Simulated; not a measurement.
`FC(I)[CH2][GaH2]` and `FC(F)I` differ in one atom or group.

PBE0-D4/def2-TZVP geometries, multiplicity 1. Each molecule was computed in one conformer, which needn't be the lowest. `FC(I)[CH2][GaH2]` holds a close contact that its SMILES doesn't draw: Ga···I 3.02 Å.

Elements past krypton have def2 core potentials. Scalar relativity is left out up to krypton. Spin–orbit coupling is left out; it splits and shifts lone-pair levels of the heavy atoms by tenths of an eV.

```csv
property,`FC(I)[CH2][GaH2]`
HOMO energy (ωB97M-V/def2-TZVPP) / eV,-9.83
LUMO energy (B3LYP/def2-TZVPP) / eV,-2.08
LUMO energy (ωB97M-V/def2-TZVPP) / eV,0.08
"ideal-gas entropy at 298 K and 1 bar (rigid rotor, harmonic PBE0-D4/def2-TZVP) / J/(mol·K)",371
LUMO energy (PBE/def2-TZVPP) / eV,-2.72
zero-point energy (PBE0-D4/def2-TZVP) / kJ/mol,159.3
```

What does the change do to each property? (An estimate is asked.)

Computed: 
```csv
property,`FC(F)I`,shift
HOMO energy (ωB97M-V/def2-TZVPP) / eV,-10.16,-0.33
LUMO energy (B3LYP/def2-TZVPP) / eV,-1.69,0.39
LUMO energy (ωB97M-V/def2-TZVPP) / eV,0.60,0.52
"ideal-gas entropy at 298 K and 1 bar (rigid rotor, harmonic PBE0-D4/def2-TZVP) / J/(mol·K)",302,-69
LUMO energy (PBE/def2-TZVPP) / eV,-2.29,0.43
zero-point energy (PBE0-D4/def2-TZVP) / kJ/mol,58.8,-100.5
```

With PBE0 the HOMO falls by 0.27 eV and the LUMO rises by 0.44 eV, so the gap widens by about 0.71 eV. PBE moves the HOMO by -0.22 eV and ωB97M-V by -0.33 eV. The zero-point energy changes by -100.5 kJ/mol with -15 modes.

B3LYP here is the variant with VWN-RPA as its local correlation; programs differ in this.

Positive LUMOs are unbound, so they and the gaps depend on the basis.

Wall-clock times of runs on species here (5 to 10 atoms): PBE0-D4/def2-TZVPP single point (2 runs), 1.7 to 7.5 s each on 2 threads; PBE0-D4/def2-TZVP vibrational analysis (2 runs), 48 to 63 s each on 2 threads, plus one NVIDIA H100 GPU for one of the runs. The processor was AMD EPYC 7R13 (where recorded). Some hosts and some GPUs were shared, and the program was a development build.
